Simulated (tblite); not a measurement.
Compound: C₈H₁₁N₃.
Geometry (GFN2-xTB, Å), atoms numbered from 1 in this order:
```
atom  x, y, z in Å
C1    -2.7390    0.5999   -0.3082
C2    -2.3087   -0.8585   -0.3997
C3    -1.3176   -1.2444    0.7031
N4    -0.0665   -0.5554    0.5436
C5     0.3856    0.5038    1.2301
C6     1.6105    0.8457    0.6767
C7     2.4784    1.8750    1.0522
N8     3.2077    2.7126    1.3423
C9     1.8035   -0.0960   -0.3721
C10    2.9590   -0.1888   -1.2976
N11    0.7781   -0.9194   -0.4230
H12   -3.4323    0.8375   -1.1108
H13   -3.2332    0.7981    0.6409
H14   -1.8806    1.2625   -0.3964
H15   -1.8340   -1.0437   -1.3644
H16   -3.1820   -1.5073   -0.3189
H17   -1.7227   -0.9985    1.6873
H18   -1.1172   -2.3179    0.6518
H19   -0.1555    0.9401    2.0457
H20    2.7914   -0.9917   -2.0096
H21    3.8746   -0.3846   -0.7404
H22    3.0901    0.7505   -1.8334
```

Level: GFN2-xTB in tblite, geometry and Hessian alike; calculated harmonic values, unscaled, isolated species. This tight-binding method is rough: wavenumbers can miss measured ones by several per cent, in bad cases by 10 to 20. One conformer, not necessarily the lowest.

Harmonic wavenumbers (cm⁻¹): 25.3, 55.3, 61.6, 103.1, 121.8, 157.7, 219.1, 224.5, 270.6, 312.0, 376.4, 427.3, 493.7, 533.3, 559.9, 609.9, 642.7, 657.0, 783.5, 790.4, 834.7, 903.4, 930.3, 1010.4, 1023.8, 1034.9, 1078.2, 1092.3, 1115.3, 1131.0, 1182.7, 1207.9, 1252.4, 1319.2, 1326.9, 1342.1, 1364.0, 1397.5, 1418.5, 1438.7, 1455.7, 1463.4, 1466.1, 1476.5, 1501.8, 1505.9, 1515.1, 1555.8, 2373.9, 2971.5, 2978.6, 2994.6, 3004.4, 3006.1, 3019.7, 3030.9, 3036.2, 3049.1, 3060.7, 3170.9.

A = 2051, B = 676.2, C = 577.6 MHz; mass 149.095 u (most abundant isotopes); point group C1, symmetry number 1.

What is the zero-point energy?

Half the sum of the wavenumbers: 39233 cm⁻¹ = 469.33 kJ/mol.

Give the ideal-gas entropy at 298.15 K and 1 bar in the rigid-rotor, harmonic-oscillator model (classical rotation).

Translation 171.27, rotation 127.09, vibration 157.67: S = 456.0 J/(mol K).

And Cp and H(298.15 K) − H(0)?

Cp = 180.33 J/(mol K), of which vibrations give 147.07 (their classical limit is 60 R = 498.9); H(298.15 K) − H(0) = 33.10 kJ/mol without the zero-point energy, 23.18 from vibrations.

Blend soft modes into free rotors: weight 1/[1 + (100 cm⁻¹/ν̃)⁴] for the oscillator and the rest for a rotor with moment μB/(μ + B), μ = h/(8π²ν), B = 10⁻⁴⁴ kg m². What vibrational entropy results?

139.49 J/(mol K) in place of 157.67, which changes −T·S at 298.15 K by +5.42 kJ/mol.

How do the functions run with temperature in this model?

| T (K) | S (J/(mol K)) | Cp (J/(mol K)) | H − H(0) (kJ/mol) | G − H(0) (kJ/mol) | ln q(vib) |
| --- | --- | --- | --- | --- | --- |
| 150 | 358.3 | 113.2 | 11.45 | -42.29 | 4.77 |
| 250 | 426.3 | 157.6 | 24.96 | -81.62 | 8.09 |
| 400 | 515.7 | 228.0 | 53.91 | -152.38 | 12.76 |
| 600 | 623.6 | 305.0 | 107.64 | -266.53 | 18.74 |
| 900 | 762.8 | 380.1 | 211.37 | -475.13 | 27.19 |

q(vib) and H(0) count from the zero-point level.

Hindered rotation and anharmonicity are outside this model. Other conformers, if any are populated, would add a mixing term that is left out. The structure is chiral; the term R ln 2 for an equal mix with its mirror image is left out.

The GFN2-xTB harmonic vibrations run behind this (22 atoms in its input) took 1.6 s (wall time) on one thread of Arm Neoverse N1, with a peak memory of 0.18 GiB. The host was shared with other jobs.
